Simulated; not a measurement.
Someone meant to run B3LYP/pcseg-1 on methane (CH₄), singlet, at a GFN2-xTB geometry.

Input for the program:
Input:
```yaml
crystal:
  periodic: [false, false, false]
  atoms:
    - {symbol: C, position_ang: [0.00000000, 0.00000000, 0.00000000]}
    - {symbol: H, position_ang: [0.63659729, 0.62709564, 0.61038865]}
    - {symbol: H, position_ang: [-0.62802620, -0.60691709, 0.63899460]}
    - {symbol: H, position_ang: [0.61285682, -0.64240181, -0.61871302]}
    - {symbol: H, position_ang: [-0.62142791, 0.62222325, -0.63067023]}
basis:
  gaussian:
    orbitals: pcseg-1.json
hamiltonian:
  xc: b3lyp
total_charge: 0.5
```
The basis file holds pcseg-1 in the JSON format of the Basis Set Exchange.

The log (banner, timings and long lists left out):

```
Error: invalid value for `total_charge`: a molecule in open space takes a whole number
```

Problem. Diagnose this run.

Solution. The charge isn't a whole number. The program stops before any SCF cycle: `Error: invalid value for 'total_charge': a molecule in open space takes a whole number`. Mend: a whole number.
```diff
   xc: b3lyp
-total_charge: 0.5
```
The mended run converges to -40.51174 Eh.
